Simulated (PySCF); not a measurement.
Structure problem from calculated spectra and properties.

Formula: C5H8OSi.

| Item | Value |
| --- | --- |
| UV, strongest line | among the 10 lowest singlet transitions: S10 at 7.44 eV (167 nm, f = 0.301) [TDDFT wB97X-D/def2-SVPD] |
| Valence photoelectron | vertical ionisation energy: 7.92 eV [ΔSCF wB97X-D/def2-SVPD] |
| NMR, other nuclei | isotropic shieldings of nuclei other than C and H, by class: 207 (1 O), 403 (1 Si) ppm [GIAO PBE0/pcSseg-1] |
| Polarisability | 89.0 au [wB97X-D/def2-SVPD] |
| Triplet | lowest triplet excitation (Tamm–Dancoff): 2.60 eV [TDA wB97X-D/def2-SVPD] |
| Rotational structure | rotational constants A, B, C: 4.468, 1.645, 1.229 GHz [PBE0-D3(BJ)/def2-SVP] |
| Dipole | 1.68 D [wB97X-D/def2-SVPD] |
| 13C NMR | chemical shifts (computed TMS as zero) by class: 179.3 (1 C), 159.7 (1 C), 116.4 (1 C), 113.1 (1 C), 56.5 (1 C) ppm [GIAO PBE0/pcSseg-1] |
| 1H NMR | chemical shifts (computed TMS as zero) by class: 7.00 (1 H), 5.59 (1 H), 5.39 (1 H), 4.54 (2 H), 3.56 (3 H) ppm [GIAO PBE0/pcSseg-1] |
| UV, first state | lowest singlet excitation: 4.09 eV (303 nm, f = 0.095) [TDDFT wB97X-D/def2-SVPD] |

Gas-phase values; electronic properties from PySCF, density fitting. Levels stand in brackets. Geometry: PBE0-D3(BJ)/def2-SVP, one conformer, isolated molecule. NMR values are class means; diastereotopic atoms form classes of their own.

Q: Propose a structure and show how it fits.

A: Numbering: `[CH3:1][O:2][C:3]1=[CH:4][CH:5]=[CH:6][SiH2:7]1`. Its formula, C5H8OSi, gives 3 degrees of unsaturation: 1 ring and 2 π bonds in the structure found. 5 carbons fall into 5 classes; from least to most shielded: vinylic carbon bearing oxygen [C3] (179.3 ppm), alkene CH carbon [C5] (159.7 ppm), alkene CH carbon [C4] (116.4 ppm), alkene CH carbon [C6] (113.1 ppm), methoxy carbon [C1] (56.5 ppm). Hydrogen classes from least to most shielded: 1 H on an alkene CH carbon, C5 (7.00 ppm), 1 H on an alkene CH carbon, C4 (5.59 ppm), 1 H on an alkene CH carbon, C6 (5.39 ppm), 2 H on an SiH2 silicon, Si7 (4.54 ppm), 3 H on a methoxy carbon, C1 (3.56 ppm, a mean of values up to 0.6 ppm apart in this geometry). The other shieldings belong to: 207 ppm, ether oxygen [O2]; 403 ppm, SiH2 silicon [Si7]. The first electron is taken from the HOMO, whose largest Löwdin shares are 0.23 on an alkene CH carbon, 0.22 on an alkene CH carbon, 0.16 on the vinylic carbon bearing oxygen and 0.15 on the ether oxygen. The optimised geometry has point group Cs and is an asymmetric top. Structure: `COC1=CC=C[SiH2]1`. Computed isomers that give other values at the same levels: `CC#C/C=C\O[SiH3]` (13C chemical shifts (computed TMS as zero) by class: 159.9 (1 C), 98.1 (1 C), 92.6 (1 C), 80.0 (1 C), 5.9 (1 C) ppm); `CC#C/C=C/O[SiH3]` (13C chemical shifts (computed TMS as zero) by class: 164.6 (1 C), 95.3 (1 C), 93.2 (1 C), 79.8 (1 C), 5.7 (1 C) ppm); `C#CC(=C)CO[SiH3]` (13C chemical shifts (computed TMS as zero) by class: 135.4 (1 C), 131.7 (1 C), 88.0 (1 C), 84.0 (1 C), 69.7 (1 C) ppm). The assignments are read from this structure; whether some other isomer fits the data as well wasn't checked.

The values belong to the conformer `[CH3:1][O:2][C:3]1=[CH:4][CH:5]=[CH:6][SiH2:7]1`: C1–O2–C3–C4 0°.

Wall times with 15 atoms in the input: PBE0/pcSseg-1 NMR shielding (4 runs), 66 to 78 s each; PBE0-D3(BJ)/def2-SVP geometry optimisation, 2.9 min; TDDFT wB97X-D/def2-SVPD, 3.2 min. They ran on one thread of Intel Xeon at 2.5 GHz. This isn't a like-for-like benchmark. The hosts were shared with other jobs.
